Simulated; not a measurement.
Reactions of CH₆OSiTe (`C[Te][SiH2]O`).

Program: an electronic-structure code. Geometries: PBE0-D4/def2-TZVP. ΔE: electronic, gas phase. CCSD(T)/CBS adds triple-zeta CCSD(T) − MP2 to the extrapolated MP2 energy (def2 sets, frozen cores). This one scheme is used for every species. Double bonds are as drawn, so ΔE can hold a change between cis and trans. def2 core potentials past Kr. For Ge, Te outer-core shells are correlated without core-valence functions, which leaves a few kJ/mol of doubt a bond. Scalar relativity is left out up to krypton. Each species was taken in one conformer, which may not be the lowest.

(1) Order these by ΔE at CCSD(T)/CBS, lowest first. (Estimate.)
A. `C[Te][SiH2]O` + `C=C[SiH2][GeH3]` → `C=C[SiH2][SiH2]O` + `C[Te][GeH3]`
B. `C[Te][SiH2]O` + `[CH3][ZnH]` → `[CH3][Zn][Te]C` + silanol
C. `C[Te][SiH2]O` + `CB(O)F` → `O[SiH2]B(O)F` + dimethyl telluride
D. `C[Te][SiH2]O` + `C=CF` → `C[Te]/C=C/F` + silanol
E. `C[Te][SiH2]O` + trifluoromethane → `C[Te]C(F)(F)F` + silanol
F. `C[Te][SiH2]O` + `[AlH2]/[CH]=C/Cl` → `C/C(Cl)=[CH]\[AlH2]` + `O[SiH2][TeH]`
G. `C[Te][SiH2]O` + `BF` → `C[Te]BF` + silanol

Largest T1 diagnostic: 0.014, for `[CH3][ZnH]`.

Results:

(1) B (-61.9 kJ/mol), F (-13.7 kJ/mol), G (+1.2 kJ/mol), A (+21.0 kJ/mol), D (+87.5 kJ/mol), E (+113.9 kJ/mol), C (+131.4 kJ/mol).

Wall-clock times of runs on species here (4 to 13 atoms): PBE0-D4/def2-TZVP relaxation (19 runs), 1.9 s to 1.8 min each; PBE0-D4/def2-TZVP vibrational analysis (14 runs), 2.1 s to 3.5 min each. They ran on 2 to 4 threads of various Arm Neoverse and Intel Xeon processors (where recorded). Some hosts were shared, and the program was a development build.
